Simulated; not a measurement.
Start from `C=C=NCS` and change one atom or group to get `C=C=[N][SbH2]`.

PBE0-D4/def2-TZVP geometries, multiplicity 1. Each molecule was computed in one conformer, which needn't be the lowest.

Elements past krypton have def2 core potentials.

| property | `C=C=NCS` |
| --- | --- |
| HOMO energy (ωB97M-V/def2-TZVPP) / eV | -9.07 |
| HOMO–LUMO gap (B3LYP/def2-TZVPP) / eV | 6.06 |
| HOMO energy (PBE/def2-TZVPP) / eV | -5.70 |
| HOMO–LUMO gap (PBE/def2-TZVPP) / eV | 4.29 |
| size of the dipole moment (B3LYP/def2-TZVPP) / D | 1.08 |
| LUMO energy (ωB97M-V/def2-TZVPP) / eV | 1.79 |

Question: What does the change do to each property? (Estimate.)

Answer: the program gave:
| property | `C=C=[N][SbH2]` | shift |
| --- | --- | --- |
| HOMO energy (ωB97M-V/def2-TZVPP) / eV | -8.38 | 0.69 |
| HOMO–LUMO gap (B3LYP/def2-TZVPP) / eV | 4.62 | -1.44 |
| HOMO energy (PBE/def2-TZVPP) / eV | -5.26 | 0.44 |
| HOMO–LUMO gap (PBE/def2-TZVPP) / eV | 3.24 | -1.05 |
| size of the dipole moment (B3LYP/def2-TZVPP) / D | 1.72 | 0.64 |
| LUMO energy (ωB97M-V/def2-TZVPP) / eV | 0.46 | -1.33 |

With PBE0 the HOMO rises by 0.56 eV and the LUMO falls by 0.90 eV, so the gap narrows by about 1.46 eV. PBE moves the HOMO by 0.44 eV and ωB97M-V by 0.69 eV. Dipoles are sizes alone; their direction can turn.

B3LYP here is the variant with VWN-RPA as its local correlation; programs differ in this.

Spin–orbit coupling is left out; it splits and shifts lone-pair levels of the heavy atoms by tenths of an eV.

Positive LUMOs are unbound, so they and the gaps depend on the basis.

Wall times of runs on species here (8 to 10 atoms): PBE0-D4/def2-TZVPP single point (2 runs), 2.3 to 3.1 s each on 2 to 4 threads; B97M-V/def2-TZVPP single point, 7 s on 2 threads; wB97M-V/def2-TZVPP single point (2 runs), 8.5 to 11 s each on 2 to 4 threads; PBE0-D4/def2-TZVP relaxation (2 runs), 37 to 78 s each on 2 to 4 threads; PBE0-D4/def2-TZVP vibrational analysis, 1.8 min on 2 threads. They ran on Arm Neoverse V1 or Intel Xeon Platinum 8375C. The hosts were shared with other jobs. The program was a development build.
